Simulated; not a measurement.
Molecule: sum formula H4OF, net charge 1, singlet state. It need not be the lowest isomer of its formula. 
Coordinates optimised at B3LYP-D3(BJ)/def2-TZVP:
```xyz
6

F      0.6613     0.5597    -0.9159
H      0.6358     0.5061    -1.8511
O     -0.6479    -0.5486     0.8888
H     -0.0963    -1.1224     1.4543
H     -0.1350    -0.1166     0.1145
H     -1.1731     0.0847     1.4145
```
Charge +1, spin multiplicity 1.

Basis-set convergence of Hartree-Fock and CCSD correlation energies (hartree) with the program. Cores are frozen in the correlated levels unless marked. No spin-orbit coupling. Non-relativistic.

```json
[
 {"basis": "cc-pVDZ", "functions": "48", "E(HF)": "-176.35975", "E(corr, CCSD)": "-0.42634"},
 {"basis": "cc-pVTZ", "functions": "116", "E(HF)": "-176.42307", "E(corr, CCSD)": "-0.54400"},
 {"basis": "cc-pVQZ", "functions": "230", "E(HF)": "-176.43792", "E(corr, CCSD)": "-0.58430"}
]
```

Extrapolating the two largest sets (X = 3 and 4) as X^-3: E(corr) = (64·(-0.58430) - 27·(-0.54400))/37 = -0.6137 Eh, an estimate of the basis-set limit. The largest set recovers 95.2 % of it, the smallest 69.5 %.
